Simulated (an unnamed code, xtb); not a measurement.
GFN2-xTB against B3LYP (VWN5)-D3(BJ) for SnI4, multiplicity 1. Each level is taken at its own relaxed geometries (xtb for GFN2-xTB; the unnamed code for the rest; where no basis is named, def2-TZVP with def2 ECPs; DFT functionals carry a dispersion term only where D3 is named).

The structure compared is the lowest at B3LYP (VWN5)-D3(BJ) among those that both levels reach and that pass the checks made (modes over 15 cm⁻¹, clear bonding, no singlet with degenerate open orbitals and, where defined, T1 under 0.022 for singlets or 0.03 for open shells and <S²> within 0.1 of the pure value). Its geometry at B3LYP (VWN5)-D3(BJ):

```xyz
5

Sn     0.0000     0.0000     0.0000
I      0.0000     0.0000     2.6930
I      2.5389     0.0000    -0.8977
I     -1.2695     2.1988    -0.8977
I     -1.2695    -2.1988    -0.8977
```
Charge 0, spin multiplicity 1.

```tsv
quantity	GFN2-xTB	B3LYP (VWN5)-D3(BJ)	GFN2-xTB − B3LYP (VWN5)-D3(BJ)
mean I–Sn bond (Å)	2.742	2.693	+0.049
highest mode (cm⁻¹)	209	213	-4
harmonic zero-point energy (kcal/mol)	1.44	1.50	-0.06
```

The ab initio and DFT runs are restricted. Only some starts were tried; other isomers or loose complexes may lie lower. Modes are matched by rank, not by symmetry. 

B3LYP (VWN5)-D3(BJ) is itself an approximate functional, so these are differences between two approximations. Differences are taken before rounding.
Bonds are judged by distance (1.2 times the sum of covalent radii, 1.32 for bridging hydrogen, 1.5 where pieces are held stiffly; atoms across a flat four-ring of two O, N, S or halogen bridges, and doubly bridged s-block atoms, are not joined).
